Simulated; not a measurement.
Atom: thulium atom, Tm (charge 0, doublet).

Quantity: ionisation energy (to the triplet state of charge +1; each state is the SCF solution reached for its spin), in eV. Valence correlation only, unless marked. Open shells are spin-unrestricted. Spin-orbit coupling is left out. The frozen core is the preceding noble-gas configuration, with the filled d and f shells of earlier blocks. Past Kr the def2 sets carry scalar-relativistic core potentials. 

| level | program | ionisation energy (eV) |
|---|---|---|
| SVWN5/def2-TZVP | unnamed code | 6.36 |
| PBE/def2-TZVP | unnamed code | 6.14 |
| r2SCAN/def2-TZVP | unnamed code | 5.92 |
| B3LYP/def2-TZVP | unnamed code | 6.21 |
| PBE0/def2-TZVP | unnamed code | 6.01 |
| CAM-B3LYP/def2-TZVP | unnamed code | 6.13 |
| wB97M-V/def2-TZVP | unnamed code | 6.19 |
| wB97X-V/def2-TZVP | unnamed code | 5.95 |
| B2PLYP/def2-TZVP | unnamed code | 6.01 |

The program is an electronic-structure code.
